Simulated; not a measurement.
Ba+, 55 electrons, occupied as [Kr] 4d10 5s2 5p5 6s1 6p1 (not the ground configuration).

All-electron calculation, scalar-relativistic Kohn-Sham, r2SCAN, spin-polarised, spherical densities, finite nucleus; open shells are filled with parallel spins first (spin-orbit coupling, left out, can overturn this in heavy ions); meta-GGA in the generalised Kohn-Sham scheme; Fermi nuclear charge, rms radius 4.8378 fm. Program: a radial shooting solver on a logarithmic mesh with Libxc functionals.

Energy parts (hartree):
part                       energy
total                  -8135.3119
kinetic                 8588.0645
electron-nucleus      -19660.1630
Hartree                 3134.4341
exchange-correlation    -197.6474

Orbitals (lengths in bohr, moments of r in powers of bohr):
| orbital | occ. | eigenvalue (hartree) | <1/r> | <r> |
|---|---|---|---|---|
| 1s up | 1 | -1371.952 | 60.69 | 0.02558 |
| 1s down | 1 | -1371.947 | 60.69 | 0.02558 |
| 2s up | 1 | -217.9066 | 13.97 | 0.1097 |
| 2s down | 1 | -217.9058 | 13.97 | 0.1097 |
| 2p up | 3 | -195.3310 | 13.27 | 0.09620 |
| 2p down | 3 | -195.3282 | 13.27 | 0.09620 |
| 3s up | 1 | -46.61087 | 5.060 | 0.2914 |
| 3s down | 1 | -46.60861 | 5.059 | 0.2914 |
| 3p up | 3 | -39.32956 | 4.793 | 0.2895 |
| 3p down | 3 | -39.32652 | 4.793 | 0.2895 |
| 3d up | 5 | -28.76612 | 4.535 | 0.2666 |
| 3d down | 5 | -28.76290 | 4.535 | 0.2665 |
| 4s up | 1 | -9.60227 | 2.078 | 0.6742 |
| 4s down | 1 | -9.59528 | 2.077 | 0.6744 |
| 4p up | 3 | -7.23922 | 1.916 | 0.7155 |
| 4p down | 3 | -7.23261 | 1.915 | 0.7154 |
| 4d up | 5 | -3.79709 | 1.653 | 0.8004 |
| 4d down | 5 | -3.78803 | 1.655 | 0.7988 |
| 5s up | 1 | -1.68876 | 0.8130 | 1.617 |
| 5s down | 1 | -1.64228 | 0.8106 | 1.623 |
| 5p up | 3 | -1.10239 | 0.7016 | 1.855 |
| 5p down | 2 | -1.05835 | 0.6994 | 1.857 |
| 5d up | 0 | -0.37988 | 0.4653 | 2.799 |
| 6s up | 1 | -0.36895 | 0.3077 | 4.071 |
| 5d down | 0 | -0.31944 | 0.4833 | 2.696 |
| 6p up | 1 | -0.25114 | 0.2621 | 4.772 |

The highest occupied level is 6p up at -6.834 eV. The configuration is held as typed, so some empty levels lie below it. The electron density at the nucleus is 3.342e+05 e/bohr^3 (large components only).

Timing: the calculation behind this needed 0.31 s of wall time on one thread (processor not recorded).
